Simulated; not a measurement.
Neutral actinium, configuration [Rn] 6d1 7s1 7p1 (not the ground configuration).

Calculated with a radial shooting solver on a logarithmic mesh with Libxc functionals: scalar-relativistic Kohn-Sham, PBE, spin-polarised, spherical densities, point nucleus; open shells are filled with parallel spins first (spin-orbit coupling, left out, can overturn this in heavy ions).

Energy parts (eV):
total: -699436.10
kinetic: 812738.82
electron-nucleus: -1762169.92
Hartree: 262098.07
exchange-correlation: -12103.08

Orbitals (lengths in bohr, moments of r in powers of bohr):
orbital  occ.  eigenvalue (eV)      <r>
1s up       1        -107125.8  0.01431
1s down     1        -107125.8  0.01431
2s up       1        -19776.91  0.06016
2s down     1        -19776.90  0.06016
2p up       3        -16599.06  0.05562
2p down     3        -16599.05  0.05562
3s up       1        -4932.563   0.1552
3s down     1        -4932.553   0.1552
3p up       3        -4043.061   0.1588
3p down     3        -4043.051   0.1588
3d up       5        -3234.138   0.1442
3d down     5        -3234.125   0.1442
4s up       1        -1226.493   0.3376
4s down     1        -1226.476   0.3376
4p up       3        -935.7095   0.3625
4p down     3        -935.6921   0.3625
4d up       5        -630.3761   0.3773
4d down     5        -630.3559   0.3773
4f up       7        -301.8921   0.3787
4f down     7        -301.8704   0.3787
5s up       1        -263.9307   0.7139
5s down     1        -263.8772   0.7139
5p up       3        -176.2776   0.8047
5p down     3        -176.2234   0.8046
5d up       5         -81.2742   0.9608
5d down     5         -81.2087   0.9605
6s up       1         -41.8191    1.602
6s down     1         -41.5621    1.595
6p up       3         -21.4243    1.979
6p down     3         -20.9442    1.960
7s up       1          -5.0978    4.204
6d up       1          -3.5110    3.414
6d down     0          -2.4100    3.226
7p up       1          -2.0243    5.801

The highest occupied level is 7p up at -2.024 eV. The configuration is held as typed, so some empty levels lie below it. Summed over all electrons, <r^2> = 125.2 bohr^2, which gives a Langevin (diamagnetic) susceptibility term of -99.2 x 10^-6 cm^3/mol.

Time and hardware: the run behind this needed 0.36 s of wall time on one thread (processor not recorded).
